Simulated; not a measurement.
The numbers below are computed, except where a source is named.
Species: the mendelevium ion Md70+. Configuration: [Ar] 3d10 4s2 4p1. Code: a radial shooting solver on a logarithmic mesh with Libxc functionals. Model: Dirac Kohn-Sham, BLYP, spin-unpolarised, spherical densities, finite nucleus; open shells fill j = l - 1/2 first; Fermi nuclear charge, rms radius 5.89 fm (estimated from 0.836 A^(1/3) + 0.57 fm).

Normalised radial functions P(r) = r R(r) (large component), r in bohr:

```
   r/bohr * 3d3/2, o 4s1/2, + 4p1/2 (the largest magnitude, 3, reaches the edge; | marks zero, & curves that meet)
  0.00144                             *+   o
 0.001816                             * +  o
 0.002309                             * +   o
 0.002911                             * +   o
 0.003701                             *  +   o
 0.004668                             *   +  o
 0.005934                             *    +o
 0.007543                             *    o+
 0.009513                             |* o   +
  0.01209                             |&      +
  0.01525                           o | *      +
  0.01939                       o     |  *      +
  0.02445                     o       |    *   +
  0.03108                   o         |      +*
   0.0392                     o       |  +        *
  0.04983                          &  |                *
  0.06284                    +        |    o                *
  0.07989                +            |           o             *
   0.1007                 +           |             o            *
   0.1281                         +   |      o                *
   0.1615                       o     |        +        *
   0.2053           o                 |          *       +
    0.259       o                     |    *               +
   0.3292              o              |*             +
   0.4151                      o      *      +
   0.5278                           o * +
   0.6656                             &
   0.8461                             &
```

3d3/2: eigenvalue -9283.0 eV, 0 radial nodes, <r> = 0.116 bohr, 90 % of the charge inside 0.179 bohr. 4s1/2: eigenvalue -5825.3 eV, 3 radial nodes at r = 0.0129, 0.0549, 0.146 bohr, <r> = 0.248 bohr, 90 % of the charge inside 0.352 bohr. 4p1/2: eigenvalue -5654.9 eV, 2 radial nodes at r = 0.0447, 0.137 bohr, <r> = 0.242 bohr, 90 % of the charge inside 0.347 bohr.

Time and hardware: the run behind this needed 0.08 s of wall time on one thread (processor not recorded).
